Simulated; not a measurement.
All-electron atom: the tantalum ion Ta3+ in [Xe] 4f14 5d(up 1.5, down 0.5) (fractional occupations, a model configuration). Method: scalar-relativistic Kohn-Sham, PBEsol, spin-polarised, spherical densities, finite nucleus; Fermi nuclear charge, rms radius 5.3507 fm; computed with a radial shooting solver on a logarithmic mesh with Libxc functionals.

Radial electron density D(r) = 4 pi r^2 rho(r):

r (bohr)  D(r) (e/bohr)  spin D(r)
0.00292           33.48  -0.000116
0.003895          47.23  -0.000162
0.005195          63.53  -0.000216
0.006928          80.33  -0.000275
0.009241          93.83  -0.000337
0.01232           99.60  -0.000417
0.01644           96.07  -0.000558
0.0221            89.01  -0.000773
0.02948           92.05  -0.000680
0.03932           111.8    0.00132
0.05244           132.2    0.00887
0.06994           126.6     0.0256
0.09328           105.2     0.0463
0.1244            109.3     0.0489
0.1659            121.6     0.0158
0.2231            89.19    -0.0128
0.2976            61.32     0.0326
0.3969            72.17     0.0855
0.5293            62.33     0.0221
0.706             33.37    -0.0107
0.9416            18.69      0.232
1.256             11.73      0.590
1.675             5.244      0.657
2.252             1.469      0.387
3.004            0.3044      0.123
4.006           0.04077     0.0190
5.343          0.002329    0.00108

D(r) has 4 maxima, at r = 0.0126, 0.0577, 0.161, 0.426 bohr, and minima at 0.0243, 0.104, 0.302 bohr, inside which lie 1.91, 11.04, 29.87 electrons.

Cost: the calculation behind this took 0.37 s (wall time) on one thread (processor not recorded).
